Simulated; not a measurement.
Reactions of CH$_{9}$BSiSn (`[CH3][SnH2][BH][SiH3]`).

Isolated molecules relaxed with PBE0-D4/def2-TZVP; ΔE leaves out vibrations. CCSD(T)/CBS is the MP2 limit (def2-TZVPP, def2-QZVPP) plus CCSD(T) − MP2 in def2-TZVPP, frozen cores. This one scheme is used for every species. Elements past krypton have def2 core potentials. For Ga, Sn outer-core shells are correlated without core-valence functions, which leaves a few kJ/mol of doubt a bond. Scalar relativity is left out up to krypton. One conformer a species, not always the lowest.

| reaction | HF/CBS(def2) (kJ/mol) |
| --- | --- |
| `[CH3][SnH2][BH][SiH3]` + HCl → `[SiH3]BCl` + `[CH3][SnH3]` | -111 |
| `[CH3][SnH2][BH][SiH3]` + `FC([SiH3])[SiH2]S` → `[CH3][SnH2][SiH2]S` + `FC([SiH3])B[SiH3]` | -39 |
| `[CH3][SnH2][BH][SiH3]` + CH₃OH → `COB[SiH3]` + `[CH3][SnH3]` | -163 |
| `[CH3][SnH2][BH][SiH3]` + `[OH][Ga]([OH])[SH]` → `[OH][Ga]([SH])[O][SiH3]` + `[BH2][SnH2][CH3]` | -139 |
| `[CH3][SnH2][BH][SiH3]` + `OC(F)[SiH3]` → `FC([SiH3])O[SiH3]` + `[BH2][SnH2][CH3]` | -115 |
| `[CH3][SnH2][BH][SiH3]` + `C=CNC` → `CNB[SiH3]` + `C=[CH][SnH2][CH3]` | -170 |
| `[CH3][SnH2][BH][SiH3]` + `B[CH2][GaH2]` → `B[CH2][SnH2][CH3]` + `[SiH3][BH][GaH2]` | 12 |
| `[CH3][SnH2][BH][SiH3]` + `C=C(F)[SiH2]O` → `[CH3][SnH2][SiH2]O` + `C=C(F)B[SiH3]` | -49 |
| `[CH3][SnH2][BH][SiH3]` + `B[SiH2]CS` → `B[SiH2]CS[SiH3]` + `[BH2][SnH2][CH3]` | -66 |
| `[CH3][SnH2][BH][SiH3]` + `N[SiH2]BF` → `N[SiH]([SiH3])BF` + `[BH2][SnH2][CH3]` | -8 |

Q: Give the CCSD(T)/CBS values in the same order. (An estimate is asked.)

A: Computed: -94, -59, -147, -105, -87, -181, 4, -49, -60, -8 kJ/mol.

Largest T1 diagnostic: 0.015, for `[SiH3][BH][GaH2]`.

Wall-clock times of runs on species here (2 to 14 atoms): PBE0-D4/def2-TZVPP single point (27 runs), 0.2 to 6 s each on 2 to 4 threads; CCSD(T)/def2-TZVPP single point (27 runs), 0.25 s to 13 min each on 2 to 4 threads, plus one NVIDIA H100 GPU for 2 of the runs. They ran on various AMD EPYC, Arm Neoverse and Intel Xeon processors (where recorded). Some hosts and some GPUs were shared, so the times are rough. The program was a development build.
